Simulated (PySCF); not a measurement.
# Correlation energy of At⁺ (astatine, charge +1)

[Xe] 4f14 5d10 6s2 6p3 7s1, high-spin 5S determinant (an excited configuration). Calculation: PySCF 2.14, in aug-cc-pVTZ-DK3; the spin-free X2C one-electron Hamiltonian (Gaussian nucleus). Frozen: [Xe] 4f14 5d10; 6 electrons correlated.

```csv
level,correlation energy (mhartree)
CCSD,-77.11
(T),-2.31
CCSD(T),-79.42
```

Diagnostics: T1 = 0.0087, D1 = 0.0291, largest double amplitude 0.030.

Task: Is a single reference adequate?

Result: Yes, within this model without spin-orbit coupling: T1 lies below 0.03 and no double amplitude reaches 0.07.

Spin-orbit coupling is strong in this species, so the high-spin LS determinant is a model state.
